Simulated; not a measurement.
All-electron atom: Sb V in [Kr] 4d10 5s0.75 4f0.25 (fractional occupations, a model configuration). Method: scalar-relativistic Kohn-Sham, MS2 meta-GGA, spin-polarised, spherical densities, finite nucleus; open shells are filled with parallel spins first (spin-orbit coupling, left out, can overturn this in heavy ions); meta-GGA in the generalised Kohn-Sham scheme; Fermi nuclear charge, rms radius 4.6802 fm; computed with a radial shooting solver on a logarithmic mesh with Libxc functionals.

Unscreened Slater integrals over Kohn-Sham orbitals (hartree). They are taken over the spin-up orbitals.

integral,value
"F0(4f,4f)",0.33759
"F2(4f,4f)",0.15791
"F4(4f,4f)",0.099090
"F6(4f,4f)",0.071380
"F0(4f,5s)",0.38586
"G3(4f,5s)",0.12650
"F0(4f,4d)",0.45145
"F2(4f,4d)",0.13975
"F4(4f,4d)",0.075195
"G1(4f,4d)",0.13512
"G3(4f,4d)",0.078814
"G5(4f,4d)",0.054161
"F0(4f,4p)",0.46114
"F2(4f,4p)",0.12340
"G2(4f,4p)",0.076158
"G4(4f,4p)",0.050265
"F0(5s,5s)",0.45893
"F0(5s,4d)",0.55355
"G2(5s,4d)",0.076844
"F0(5s,4p)",0.56706
"G1(5s,4p)",0.041357
"F0(4d,4d)",0.89257
"F2(4d,4d)",0.45153
"F4(4d,4d)",0.29867
"F0(4d,4p)",0.96451
"F2(4d,4p)",0.48882
"G1(4d,4p)",0.62082
"G3(4d,4p)",0.38367
"F0(4p,4p)",1.0569
"F2(4p,4p)",0.55672

Derived for the open shells (J is the average intra-shell exchange parameter used in DFT+U). 4f: F4/F2 = 0.628, F6/F2 = 0.452, J = (286 F2 + 195 F4 + 250 F6)/6435 = 0.01279 hartree.

Timing: the run behind this needed 0.17 s (wall time) on one thread (processor not recorded).
